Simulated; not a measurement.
Zn4+, 26 electrons, occupied as [Ar] 3d8 (the NIST ground configuration). Calculated with a radial shooting solver on a logarithmic mesh with Libxc functionals: scalar-relativistic Kohn-Sham, MS2 meta-GGA, spin-polarised, spherical densities, finite nucleus; open shells are filled with parallel spins first; meta-GGA in the generalised Kohn-Sham scheme; Fermi nuclear charge, rms radius 3.9283 fm.

Normalised radial functions P(r) = r R(r), r in bohr:

r	2p down	3p down	3d down
0.003642	0.0113	0.0044	0.0000
0.004173	0.0146	0.0056	0.0000
0.004743	0.0185	0.0071	0.0000
0.00539	0.0234	0.0090	0.0001
0.006127	0.0297	0.0114	0.0001
0.006963	0.0375	0.0144	0.0001
0.007978	0.0482	0.0185	0.0002
0.009067	0.0608	0.0233	0.0002
0.01031	0.0766	0.0294	0.0003
0.01171	0.0963	0.0370	0.0005
0.01342	0.1225	0.0470	0.0007
0.01525	0.1532	0.0588	0.0011
0.01733	0.1910	0.0733	0.0015
0.0197	0.2373	0.0909	0.0022
0.02239	0.2934	0.1123	0.0031
0.02565	0.3656	0.1398	0.0045
0.02916	0.4472	0.1707	0.0063
0.03314	0.5433	0.2070	0.0089
0.03766	0.6552	0.2489	0.0125
0.04315	0.7920	0.2997	0.0179
0.04904	0.9377	0.3531	0.0248
0.05574	1.0989	0.4111	0.0342
0.06335	1.2727	0.4719	0.0469
0.072	1.4542	0.5327	0.0637
0.08249	1.6477	0.5931	0.0873
0.09375	1.8210	0.6406	0.1163
0.1066	1.9743	0.6724	0.1532
0.1211	2.0951	0.6813	0.1994
0.1387	2.1734	0.6569	0.2598
0.1577	2.1877	0.5946	0.3280
0.1792	2.1361	0.4881	0.4075
0.2037	2.0157	0.3349	0.4975
0.2315	1.8309	0.1364	0.5963
0.2652	1.5774	-0.1170	0.7083
0.3015	1.3055	-0.3797	0.8141
0.3426	1.0249	-0.6456	0.9139
0.3894	0.7586	-0.8918	1.0007
0.4461	0.5127	-1.1051	1.0706
0.5071	0.3283	-1.2393	1.1084
0.5763	0.1947	-1.2953	1.1148
0.655	0.1060	-1.2704	1.0879
0.7444	0.0522	-1.1730	1.0293
0.8529	0.0218	-1.0095	0.9371
0.9694	0.0083	-0.8233	0.8297
1.102	0.0027	-0.6305	0.7100
1.252	0.0008	-0.4518	0.5849
1.435	0.0002	-0.2929	0.4543
1.63	0.0000	-0.1792	0.3408
1.853	0.0000	-0.1003	0.2420
2.106	0.0000	-0.0507	0.1611
2.394	0.0000	-0.0228	0.0995
2.743	0.0000	-0.0085	0.0542
3.117	0.0000	-0.0029	0.0276
3.543	0.0000	-0.0008	0.0125
4.026	0.0000	-0.0002	0.0050
4.613	0.0000	0.0000	0.0016
5.243	0.0000	0.0000	0.0005
5.959	0.0000	0.0000	0.0001

2p down: eigenvalue -1075.0 eV, 0 radial nodes, <r> = 0.198 bohr, 90 % of the charge inside 0.324 bohr. 3p down: eigenvalue -148.56 eV, 1 radial node at r = 0.250 bohr, <r> = 0.698 bohr, 90 % of the charge inside 1.07 bohr. 3d down: eigenvalue -71.556 eV, 0 radial nodes, <r> = 0.780 bohr, 90 % of the charge inside 1.30 bohr.

The run behind this took 0.17 s on one thread (processor not recorded).
